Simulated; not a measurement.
**Redistribution: C4H6F2 + C2H3FI2 → C3H3F3 + C3H6I2**

Species: C4H6F2 `C/C=C(\F)CF`, singlet; C2H3FI2 `FC(I)CI`, singlet; C3H3F3 `F/C=C(/F)CF`, singlet; C3H6I2 (1,2-diiodopropane) `CC(I)CI`, singlet. The partners trade CH3 for F; both sit on C, so the bond types are kept.

Shapes, held fixed at every level: PBE0-D4/def2-TZVP. Flexible molecules stand in one conformer, not always the lowest. Programs: an electronic-structure code. Electronic energies: no zero-point or thermal term.

(1) Estimate ΔE of this reaction.

Results:

(1) The highest level, CCSD(T)/def2-TZVPP, gives ΔE = +10.0 kJ/mol; the levels span +7.0 to +15.8. The column of differences is taken from that level and isn't an error. No measured value is set beside it here. For atoms past krypton def2 sets carry core potentials with scalar relativity. Correlated rows may include outer-core shells of I, which these sets cover unevenly.

```csv
level,kind,ΔE (kJ/mol),less CCSD(T)/def2-TZVPP
PBE-D4/def2-TZVPP,GGA,+13.9,+3.9
B3LYP-D4/def2-TZVPP,global hybrid,+15.0,+5.0
wB97M-V/def2-TZVPP,range-separated hybrid,+14.7,+4.7
wB97X-V/def2-TZVPP,range-separated hybrid,+15.6,+5.6
B2PLYP/def2-TZVPP,double hybrid,+15.8,+5.8
MP2/def2-TZVPP,perturbation theory,+7.0,-3.0
CCSD(T)/def2-TZVPP,coupled cluster or CI,+10.0,0.0
```

Timing: 28 timed runs behind this (inputs of 8 to 12 atoms) took 1.2 s to 8.4 min of wall time each (median 9 s), on 1 to 4 threads of various AMD EPYC and Intel Xeon processors (where recorded), plus one NVIDIA H100 GPU for 7 of the runs. Some hosts and some GPUs were shared with other jobs. The program was a development build.
